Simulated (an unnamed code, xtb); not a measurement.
One start relaxed at several levels (xtb for GFN2-xTB, else the unnamed code in def2-TZVP; the unnamed code runs unrestricted): C3H11Si2, drawn as [CH2]C[Si@@H](C)[SiH3].

```xyz
16

C      1.4023    -1.7503     0.9545
C     -1.9644     0.9433     0.1649
Si     0.7932     0.8144    -1.7227
Si    -0.5722    -0.2150    -0.2848
C      0.3619    -0.6877     1.2662
H      1.8759    -2.1021     1.8950
H      2.1894    -1.3413     0.2861
H     -2.6505     0.4379     0.8751
H     -2.5219     1.2243    -0.7521
H     -1.5474     1.8557     0.6388
H      0.0323     1.2133    -2.9158
H      1.3626     2.0074    -1.0791
H      1.8764    -0.1008    -2.1111
H     -1.1298    -1.4224    -0.9116
H     -0.3616    -1.0894     2.0057
H      0.8536     0.2126     1.6910
```
Charge 0, spin multiplicity 2.

Bonds are judged by distance (1.2 times the sum of covalent radii, 1.32 for bridging hydrogen, 1.5 where pieces are held stiffly; atoms across a flat four-ring of two O, N, S or halogen bridges, and doubly bridged s-block atoms, are not joined).

The multiplicity alone is fixed; the levels may sit in different spatial states.

```csv
level,first stationary point,lowering from it (kcal/mol),final structure,point group,C–C bonds (Å),C–Si bonds (Å),Si–Si bonds (Å),lowest mode (cm⁻¹),"rough cost (core-s, shared machine)"
GFN2-xTB,minimum,0.0,same bonds,C1,1.449,1.910 to 1.959,2.315,30,-
PBE-D3(BJ),minimum,0.0,same bonds,C1,1.473,1.892 to 1.923,2.349,45,900
```

GFN2-xTB: Another start of this set ends 25.5 kcal/mol lower at this level (CCC[SiH][SiH3]; C1).
GFN2-xTB: This xTB method has no spin polarisation; the multiplicity only sets the occupations.
PBE-D3(BJ): Another start of this set ends 20.4 kcal/mol lower at this level (C[SiH]C[SiH2]C; C1).
PBE-D3(BJ): At the end point <S²> = 0.75.
